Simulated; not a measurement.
Results of a calculation; reference values are marked as such.
N2+, 5 electrons, occupied as [He] 2s2 2p(up 0.75, down 0.25) (fractional occupations, a model configuration).

Level of theory: scalar-relativistic Kohn-Sham, PBE, spin-polarised, spherical densities, finite nucleus; Fermi nuclear charge, rms radius 2.5582 fm (a radial shooting solver on a logarithmic mesh with Libxc functionals).

Energy parts (hartree):
part                      energy
total                  -52.89858
kinetic                 52.84281
electron-nucleus      -118.36867
Hartree                 18.34624
exchange-correlation    -5.71896

Orbitals (lengths in bohr, moments of r in powers of bohr; <r^-3> diverges for s and p1/2):
| orbital | occ. | eigenvalue (hartree) | <r^2> | <r> | <1/r> | <r^-3> |
|---|---|---|---|---|---|---|
| 1s up | 1 | -15.58276 | 0.07122 | 0.2295 | 6.644 | - |
| 1s down | 1 | -15.56764 | 0.07109 | 0.2293 | 6.648 | - |
| 2s up | 1 | -1.82642 | 1.613 | 1.167 | 1.241 | - |
| 2s down | 1 | -1.78371 | 1.637 | 1.175 | 1.232 | - |
| 2p up | 0.75 | -1.39856 | 1.587 | 1.133 | 1.147 | 4.745 |
| 2p down | 0.25 | -1.35563 | 1.624 | 1.144 | 1.138 | 4.682 |

The highest occupied level is 2p down at -36.889 eV. The electron density at the nucleus is 214.8 e/bohr^3 (large components only). Spin moment in Bohr magnetons: 0.5.

The run behind this took 0.12 s (wall time) on one thread (processor not recorded).
